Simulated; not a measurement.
Os III, configuration [Xe] 4f14 5d6.

All-electron calculation, Dirac Kohn-Sham, PBEsol, spin-unpolarised, spherical densities, finite nucleus; open shells are shared between the two j in proportion to 2j + 1; Fermi nuclear charge, rms radius 5.4126 fm. Program: a radial shooting solver on a logarithmic mesh with Libxc functionals.

Energy parts (eV):
| part | energy |
|---|---|
| total | -470013.40 |
| kinetic | 533188.24 |
| electron-nucleus | -1176317.87 |
| Hartree | 182241.90 |
| exchange-correlation | -9125.68 |

Orbitals (lengths in bohr, moments of r in powers of bohr; r(90%) holds 90 % of the orbital's charge):
orbital  occ.  eigenvalue (eV)       <r^4>  r(90%)
1s1/2       2        -73726.01   5.132e-07  0.0324
2s1/2       2        -12846.06  0.00007594   0.116
2p1/2       2        -12303.91  0.00004547   0.102
2p3/2       4        -10773.62  0.00006783   0.113
3s1/2       2        -3002.186    0.002788   0.285
3p1/2       2        -2758.818    0.002447   0.276
3p3/2       4        -2425.153    0.003289   0.297
3d3/2       4        -2015.964    0.002211   0.270
3d5/2       6        -1943.658    0.002419   0.276
4s1/2       2        -646.6839     0.06445   0.620
4p1/2       2        -544.4582     0.06973   0.634
4p3/2       4        -465.9901     0.09356   0.682
4d3/2       4        -297.9045      0.1168   0.723
4d5/2       6        -283.3677      0.1280   0.739
5s1/2       2        -108.4704       1.902    1.44
5p1/2       2         -76.9187       2.843    1.60
4f5/2       6         -70.5760      0.3131   0.902
4f7/2       8         -67.7693      0.3343   0.916
5p3/2       4         -64.6521       4.055    1.75
5d3/2     2.4         -23.6438       18.67    2.56
5d5/2     3.6         -22.4950       21.35    2.65

The highest occupied level is 5d5/2 at -22.495 eV. The electron density at the nucleus is 1.673e+06 e/bohr^3. For comparison, the ionisation energy in NIST's Atomic Spectra Database is 25 eV (theoretical). In exact Kohn-Sham theory the highest level is minus the ionisation energy, but local and semilocal functionals leave it too shallow, through self-interaction and a potential that decays too fast; potentials with the right tail come closer. The density falls to 0.001 e/bohr^3 at r = 3.66 bohr. Summed over all electrons, <r^2> = 42.55 bohr^2, which gives a Langevin (diamagnetic) susceptibility term of -33.7 x 10^-6 cm^3/mol.

Beside tabulated values, note that spin-unpolarised runs miss the spin-polarisation part of the exchange energy of open shells.

Run time: the calculation behind this took 0.18 s (wall time) on one thread (processor not recorded).
